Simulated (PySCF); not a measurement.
C₂H₇Si, charge +1, multiplicity 1. Atoms are numbered in the order given.

```xyz
10

C     -1.5814     0.5267     0.2574
Si    -0.0491    -0.3285    -0.2266
C      1.6413     0.2762     0.0742
H     -2.2042     0.6893    -0.6427
H     -2.1750    -0.1400     0.9115
H     -1.4041     1.4847     0.7659
H     -0.1899    -1.6283    -0.9250
H      2.1725     0.3577    -0.8932
H      2.1987    -0.4833     0.6548
H      1.6723     1.2418     0.5979
```
Charge +1, spin multiplicity 1.

Coordinates come from a PBE0-D3(BJ)/def2-SVP optimisation. The multiplicity is an assumed one; other spin states were not compared. The isomer is the one that the SMILES or the coordinates give; other isomers of the formula were not compared.

Computed with ωB97X/def2-TZVPD (PySCF).

Mulliken values depend strongly on the basis, most of all with diffuse functions as here. Atomic charges (e):

| atom | meta-Löwdin | IAO | Mulliken |
|---|---|---|---|
| C1 | -0.61 | -0.76 | -0.95 |
| Si2 | 1.14 | 1.29 | 0.72 |
| C3 | -0.61 | -0.76 | -0.95 |
| H4 | 0.19 | 0.22 | 0.35 |
| H5 | 0.19 | 0.22 | 0.35 |
| H6 | 0.18 | 0.21 | 0.37 |
| H7 | -0.03 | -0.06 | 0.05 |
| H8 | 0.19 | 0.22 | 0.35 |
| H9 | 0.19 | 0.22 | 0.35 |
| H10 | 0.18 | 0.21 | 0.37 |
